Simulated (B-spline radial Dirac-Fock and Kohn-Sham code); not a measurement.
## Electron momentum distribution of Md³²⁺: Compton profiles

System: the Md³²⁺ ion in the configuration [Xe] 4f14 5d1.

Level of theory: the impulse approximation on configuration-average Dirac-Fock orbitals; a B-spline atomic structure program. pz is in atomic units of momentum; subshell profiles are per electron, for a selection of subshells; open shells are spread over both j values by their weights.

```
  pz  J total   J 3s1/2   J 3d5/2   J 4p3/2   J 5d5/2
   0    3.456    0.0506    0.0224    0.0682    0.0983
0.38    3.445    0.0505    0.0224    0.0682    0.0983
0.54    3.434    0.0504    0.0224    0.0682    0.0983
0.75    3.414    0.0502    0.0224    0.0682    0.0983
 1.1    3.364    0.0498    0.0224    0.0681    0.0982
 1.5    3.282    0.0492    0.0224    0.0678    0.0978
 2.1    3.112    0.0478    0.0224    0.0669    0.0955
 2.9    2.826    0.0455    0.0224    0.0640    0.0862
 4.1    2.403    0.0410    0.0224    0.0555    0.0572
 5.7    2.006    0.0338    0.0224    0.0385    0.0202
   8    1.554    0.0231    0.0220    0.0163   0.00775
  11    1.022    0.0123    0.0208   0.00603   0.00599
  16   0.5456   0.00469    0.0164   0.00500   0.00110
  22   0.2934   0.00386   0.00983   0.00191  0.000622
  31   0.1359   0.00275   0.00348  0.000406  0.000376
  43  0.06015  0.000780  0.000763  0.000348  9.53e-05
  60  0.02451  0.000140  0.000100  0.000155  1.27e-05
```

J(0) = 3.456. The 5p3/2 subshell gives the largest part, 14 %.

Mean momentum ⟨p⟩ by subshell (a.u.): 1s1/2 135, 2s1/2 47.9, 2p1/2 61.5, 2p3/2 46.2, 3s1/2 23.3, 3p1/2 27.6, 3p3/2 23.0, 3d3/2 27.7, 3d5/2 26.4, 4s1/2 12.6, 4p1/2 14.2, 4p3/2 12.4, 4d3/2 14.0, 4d5/2 13.5, 4f5/2 15.0, 4f7/2 14.8, 5s1/2 7.23, 5p1/2 7.87, 5p3/2 7.14, 5d3/2 7.74, 5d5/2 7.55.

Values without a named source are computed, but for edge energies of neutral atoms, which are taken from tables.
